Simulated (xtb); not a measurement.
In(H)2(OEt) (C₂H₇InO), SMILES CC[O][InH2]. All values are semi-empirical tight-binding results from xtb (GFN2-xTB unless named), good for trends rather than for accurate numbers. Geometry: GFN2-xTB. The structure was generated by enumeration; whether it is a known compound was not checked. Other conformers were not sampled.

Optimised geometry:

Bonds (Å): In1–H2 1.712, In1–H3 1.690, In1–O4 1.952, O4–C5 1.401, C5–C6 1.525, C5–H7 1.099, C5–H8 1.099, C6–H9 1.094, C6–H10 1.088, C6–H11 1.095. Bond angles (°): H2–In1–H3 127.0, H2–In1–O4 126.6, H3–In1–O4 106.4, In1–O4–C5 131.6, O4–C5–C6 112.9, O4–C5–H7 108.5, O4–C5–H8 108.5, C6–C5–H7 109.4, C6–C5–H8 109.4, H7–C5–H8 108.0, C5–C6–H9 109.3, C5–C6–H10 110.6, C5–C6–H11 109.3, H9–C6–H10 109.4, H9–C6–H11 108.7, H10–C6–H11 109.4.
Charge 0, spin multiplicity 1.

For metal compounds this method's bond lengths and energies can be far off.

```json
{
 "point_group_as_xtb_finds_it": "Cs",
 "orbital_gap": "3.82 eV",
 "zero_point_energy": "48.7 kcal/mol",
 "G − E(el) at 298.15 K (modified RRHO)": "28.9 kcal/mol"
}
```

Computed atomic charges and the Wiberg bond orders between heavy atoms:
charges (e) In1 0.23, H2 -0.04, H3 -0.01, O4 -0.40, C5 0.10, C6 -0.11, H7 0.03, H8 0.03, H9 0.06, H10 0.05, H11 0.06. Bond orders In1–O4 1.02, O4–C5 0.99, C5–C6 1.01.
